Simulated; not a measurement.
Reaction (ligand exchange at the Si–C bond): `FC(F)(Cl)C[SiH3]` + `[AlH2][NH][SiH3]` → `[AlH2][N]([SiH3])[SiH3]` + `CC(F)(F)Cl`

Computed with an electronic-structure code on PBE0-D4/def2-TZVP structures; ΔE is electronic, products minus reactants. CCSD(T)/CBS adds triple-zeta CCSD(T) − MP2 to the extrapolated MP2 energy (def2 sets, frozen cores). DFT in def2-TZVPP. B3LYP here is the variant with VWN-RPA as its local correlation; programs differ in this. One conformer a species, not always the lowest.

```json
{"level": "PBE-D4", "ΔE (kcal/mol)": "-13.9", "difference from CCSD(T)/CBS": "1.7"}
{"level": "PBE0-D4", "ΔE (kcal/mol)": "-14.7", "difference from CCSD(T)/CBS": "0.9"}
{"level": "ωB97X-V", "ΔE (kcal/mol)": "-14.8", "difference from CCSD(T)/CBS": "0.8"}
{"level": "B2PLYP", "ΔE (kcal/mol)": "-15.0", "difference from CCSD(T)/CBS": "0.6"}
{"level": "PBE", "ΔE (kcal/mol)": "-13.1", "difference from CCSD(T)/CBS": "2.5"}
{"level": "r2SCAN", "ΔE (kcal/mol)": "-14.8", "difference from CCSD(T)/CBS": "0.8"}
{"level": "PBE0", "ΔE (kcal/mol)": "-14.1", "difference from CCSD(T)/CBS": "1.5"}
{"level": "B3LYP", "ΔE (kcal/mol)": "-14.1", "difference from CCSD(T)/CBS": "1.5"}
{"level": "HF/def2-TZVPP", "ΔE (kcal/mol)": "-16.2", "difference from CCSD(T)/CBS": "-0.6"}
{"level": "MP2/def2-TZVPP", "ΔE (kcal/mol)": "-16.0", "difference from CCSD(T)/CBS": "-0.4"}
{"level": "SCS-MP2/def2-TZVPP", "ΔE (kcal/mol)": "-16.0", "difference from CCSD(T)/CBS": "-0.4"}
{"level": "CCSD/def2-TZVPP", "ΔE (kcal/mol)": "-15.4", "difference from CCSD(T)/CBS": "0.2"}
{"level": "HF/def2-QZVPP", "ΔE (kcal/mol)": "-16.5", "difference from CCSD(T)/CBS": "-0.9"}
{"level": "MP2/def2-QZVPP", "ΔE (kcal/mol)": "-16.2", "difference from CCSD(T)/CBS": "-0.6"}
{"level": "SCS-MP2/def2-QZVPP", "ΔE (kcal/mol)": "-16.3", "difference from CCSD(T)/CBS": "-0.7"}
{"level": "MP2/CBS(def2)", "ΔE (kcal/mol)": "-16.2", "difference from CCSD(T)/CBS": "-0.6"}
{"level": "CCSD(T)/CBS", "ΔE (kcal/mol)": "-15.6", "difference from CCSD(T)/CBS": "0"}
```

Largest T1 diagnostic among the species: 0.012.

The D4 term adds −1.2 kcal/mol with B3LYP and −0.6 kcal/mol with PBE0; it sums over pairs of atoms, weighted by their polarisabilities, and B3LYP, whose exchange is more repulsive, gets the larger term. From PBE to PBE0 (25 % exact exchange), in def2-TZVPP and without D4, ΔE moves by −0.9 kcal/mol.

CCSD(T)/CBS has its own doubt, a few kJ/mol and more with outer-core shells, so smaller differences from it don't rank the levels.

Wall-clock times of runs on species here (8 to 12 atoms): PBE-D4/def2-TZVPP single point (4 runs), 1.7 to 3.1 s each; PBE0-D4/def2-TZVPP single point (4 runs), 1.9 to 4.1 s each; wB97X-V/def2-TZVPP single point (4 runs), 4.6 to 10 s each; PBE0-D4/def2-TZVP relaxation (4 runs), 14 to 32 s each; CCSD(T)/def2-TZVPP single point (4 runs), 30 s to 5.5 min each; PBE0-D4/def2-TZVP vibrational analysis (3 runs), 76 to 92 s each. They ran on 2 to 4 threads of various Arm Neoverse and Intel Xeon processors. The hosts were shared, so the times are rough. The program was a development build.
